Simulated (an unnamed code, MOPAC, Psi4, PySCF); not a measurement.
Complex: CHN (SMILES C#N) (first 3 atoms) with GeH4 (SMILES [GeH4]); geometry from B3LYP-D3(BJ)/def2-TZVP, rigid monomers moved along the line of their centres of mass till H3···H8 is 2.03 Å.
(charge 0, multiplicity 1):
```xyz
8

C     -0.1556    -0.0408     0.5189
N     -0.3097     0.4319    -0.5140
H     -0.0117    -0.4775     1.4829
Ge     0.1025     0.0137     4.5015
H     -0.5488     1.2485     3.8629
H     -0.8127    -0.5639     5.5877
H      1.4674     0.3851     5.0934
H      0.3090    -1.0531     3.4077
```

```tsv
level	interaction energy (kcal/mol)	minus MP2/CBS(aug-cc-pVDZ, aug-cc-pVTZ) + ΔCCSD(T)/aug-cc-pVDZ	cost
AM1	-0.16	0.33	-
PM3	-1.09	-0.60	-
PM7	-0.14	0.34	-
HF/3-21G (no counterpoise)	0.09	0.58	-
HF/6-31G* (no counterpoise)	0.79	1.28	-
PBE/def2-TZVPPD	-0.26	0.23	×1
PBE-D3(BJ)/def2-TZVPPD	-0.99	-0.50	×1
r2SCAN-D3(BJ)/def2-TZVPPD	-0.31	0.17	×2
MP2/6-31G*	0.37	0.85	-
MP2/6-31G* (no counterpoise)	-0.26	0.22	-
MP2/CBS(aug-cc-pVDZ, aug-cc-pVTZ)	-0.52	-0.03	-
CCSD/aug-cc-pVDZ	0.04	0.53	-
MP2/CBS(aug-cc-pVDZ, aug-cc-pVTZ) + ΔCCSD(T)/aug-cc-pVDZ	-0.49	0.00	×4
SAPT0/aug-cc-pVDZ	-0.43	0.06	-
```

 The comparison column counts from a level with limits of its own.

The rows run from -1.09 (PM3) to 0.79 kcal/mol (HF/6-31G* (no counterpoise)). The dispersion term adds -0.73 in PBE-D3(BJ).

Counterpoise-corrected where a basis set is named; no monomer relaxation. Rows marked so take none.

Frozen-core correlation. Filled d and f shells under p-block atoms count as core. CBS: X⁻³ extrapolation of the correlation energy, Hartree–Fock from the larger set. Rows in 3-21G, 6-31G* carry no dispersion term and start afresh at each structure (6-31G* with six Cartesian d functions); the Pople sets are all-electron and without relativity. MP2/6-31G* freezes PySCF's default core, which leaves 3d correlated. The state reached by AM1, PM3, PM7 isn't checked; PM7 holds dispersion and hydrogen-bond terms.

Codes used: unnamed code; MOPAC for AM1, PM3, PM7 (differences of heats of formation); Psi4 for SAPT; PySCF for 3-21G rows, 6-31G* rows, the dispersion terms. Each number belongs to the level named beside it.

Costs are rough ratios of core time to PBE/def2-TZVPPD (about 10 s over the structures, on one shared machine); a dash marks a level with no comparable run of its own.
